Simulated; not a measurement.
Consider the ligand exchange at the Si–O bond: `F[Si](Cl)(Cl)[O][GeH3]` + `CC(=O)O` → `CC(=O)O[Si](F)(Cl)Cl` + `[OH][GeH3]`.

Gas-phase electronic energies from the program, PBE0-D4/def2-TZVP geometries. CCSD(T)/CBS adds triple-zeta CCSD(T) − MP2 to the extrapolated MP2 energy (def2 sets, frozen cores). DFT in def2-TZVPP. HSE06 is defined as in plane-wave codes. For Ge outer-core shells are correlated without core-valence functions, which leaves a few kJ/mol of doubt a bond. Scalar relativity is left out up to krypton. Each species was taken in one conformer, which may not be the lowest.

```
             level  ΔE (kcal/mol)  difference from CCSD(T)/CBS
            B97M-V           11.5                         -0.5
          HSE06-D4           12.3                          0.3
          BHLYP-D4           13.3                          1.3
           ωB97X-V           12.2                          0.2
              BLYP           11.8                         -0.2
              PBE0           12.4                          0.4
           r2SCANh           12.2                          0.2
           r2SCAN0           12.6                          0.6
             HSE06           12.4                          0.4
             BHLYP           13.0                          1.0
RPA@PBE/def2-TZVPP           11.4                         -0.6
    MP2/def2-TZVPP           11.9                         -0.1
CCSD(T)/def2-TZVPP           11.8                         -0.2
    MP2/def2-QZVPP           12.0                          0.0
SCS-MP2/def2-QZVPP           12.1                          0.1
     MP2/CBS(def2)           12.0                          0.0
       CCSD(T)/CBS           12.0                            0
```

Largest T1 diagnostic among the species: 0.015.

Leaving LDA and LC-ωPBE aside and taking each functional with its dispersion term where it has one, the values, not all of them listed here, spread over 2.4 kcal/mol, from revPBE-D4 to BHLYP-D4. In def2-TZVPP, CCSD(T) changes the Hartree–Fock value by −2.1 kcal/mol (the triples alone add −0.4 kcal/mol) and MP2 changes it by −2.1 kcal/mol. From BLYP to BHLYP (50 % exact exchange), in def2-TZVPP and without D4, ΔE moves by +1.2 kcal/mol.

CCSD(T)/CBS has its own doubt, a few kJ/mol and more with outer-core shells, so smaller differences from it don't rank the levels.

Wall times of runs on species here (6 to 11 atoms): BHLYP-D4/def2-TZVPP single point (4 runs), 0.45 to 11 s each on 2 to 4 threads, plus one NVIDIA H100 GPU for 2 of the runs; B97M-V/def2-TZVPP single point (4 runs), 1.1 to 6 s each on 2 to 4 threads, plus one NVIDIA H100 GPU for 2 of the runs; CCSD(T)/def2-TZVPP single point (4 runs), 2.5 to 15 s each on 2 to 4 threads, plus one NVIDIA H100 GPU for 2 of the runs; CCSD(T)/def2-QZVPP single point (2 runs), 29 to 75 s each on 3 to 4 threads, plus one NVIDIA H100 GPU for one of the runs. The processor was Intel Xeon 6975P-C (where recorded). Some hosts and some GPUs were shared, so the times are rough. The program was a development build.
